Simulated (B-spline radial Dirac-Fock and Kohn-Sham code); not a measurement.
Form factor and incoherent scattering function of Re²¹⁺

System: rhenium as Re²¹⁺, [Kr] 4d10 4f8.

Input file task.json (cfg lists n, l and occupation; rrms is the nuclear radius in fm):

```json
{"items": [{
  "Z": 75,
  "q": 21,
  "cfg": [[1, 0, 2], [2, 0, 2], [2, 1, 6], [3, 0, 2], [3, 1, 6], [3, 2, 10], [4, 0, 2], [4, 1, 6], [4, 2, 10], [4, 3, 8]],
  "A": 187,
  "rrms": 5.3698,
  "do": ["scatter"],
  "s": [0.0, 0.09, 0.11, 0.13, 0.16, 0.2, 0.24, 0.29, 0.35, 0.42, 0.51, 0.61, 0.74, 0.89, 1.08, 1.3, 1.58, 1.91, 2.3, 2.78, 3.37, 4.07, 4.92],
  "pz": [0, 0.1, 0.14, 0.21, 0.3, 0.43, 0.62, 0.89, 1.3, 1.8, 2.6, 3.8, 5.5, 7.9, 11.0, 16.0, 24.0, 34.0, 49.0, 70.0, 100.0],
  "hv_scatter": [1000, 2000, 5000, 8047.8, 10000, 17479.3, 200000, 500000]
}]}
```

Run with: `python xray_run.py task.json out`

Calculated with an atomic code on a B-spline grid, using relativistic Hartree-Fock (Dirac-Fock) wave functions, averaged over the configuration. f₀ is the Fourier transform of the spherical electron density, S the Waller-Hartree incoherent function, and s = sin θ/λ.

```tsv
s (Å⁻¹)	f₀	S
0	54.000	0.000
0.09	53.570	0.327
0.11	53.359	0.486
0.13	53.109	0.675
0.16	52.659	1.012
0.2	51.928	1.555
0.24	51.056	2.194
0.29	49.789	3.109
0.35	48.042	4.342
0.42	45.757	5.912
0.51	42.560	8.038
0.61	38.863	10.420
0.74	34.158	13.400
0.89	29.271	16.569
1.08	24.293	20.172
1.3	20.243	23.876
1.58	17.041	27.986
1.91	14.675	31.983
2.3	12.447	35.609
2.78	9.943	38.871
3.37	7.520	41.781
4.07	5.807	44.321
4.92	4.778	46.579
```

f₀ starts at the number of electrons, 54, and has fallen to half at s ≈ 0.98 Å⁻¹. The sum of ⟨r²⟩ over the electrons is 7.253 bohr².
